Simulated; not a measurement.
CH4Cl2Ge: structure from calculated spectroscopic constants

These gas-phase data were calculated for one isomer of CH4Cl2Ge at B3LYP-D3(BJ)/def2-SVP (harmonic, unscaled wavenumbers; equilibrium rotational constants with average atomic masses):

```
rotational constants            : 2.97, 1.749, 1.149 GHz
all wavenumbers above 1500 cm⁻¹ : 3138, 2174, 2151, 2141
```

Candidates:

(1) `Cl[CH](Cl)[GeH3]`, a singlet
(2) `Cl[CH2][GeH2][Cl]`, a singlet
(3) `[CH3][GeH]([Cl])[Cl]`, a singlet

Problem. Which candidate do the data belong to?

Solution. Candidate (1). 3 modes lie between 1900 and 2250 cm⁻¹, one for each Ge–H bond, while (2) has 2, (3) has 1.

The same quantities for all candidates:

```tsv
	rotational constants (GHz)	wavenumbers above 1500 cm⁻¹	E above the lowest, B3LYP-D3(BJ)/def2-SVP (kcal/mol)
(1)	2.97, 1.749, 1.149	3138, 2174, 2151, 2141	72.7
(2)	4.054, 1.508, 1.183	3153, 3076, 2165, 2130	38.9
(3)	3.508, 2.065, 1.485	3162, 3154, 3048, 2156	0.0
```

Harmonic stretches to hydrogen usually lie a few per cent above observed fundamentals. Each candidate is one conformer. Programs: an electronic-structure code.

Time and hardware: 6 timed runs behind this (inputs of 8 atoms) needed 6.6 to 50 s of wall time each (median 29 s), on 2 threads of Intel Xeon 6975P-C (Granite Rapids). Launch command: `dft run input.yaml --threads 2 --pin off --max-ram 4350MiB --events-out events.jsonl --progress --plain --runs-dir runs`. The hosts were shared, and the program was a development build.
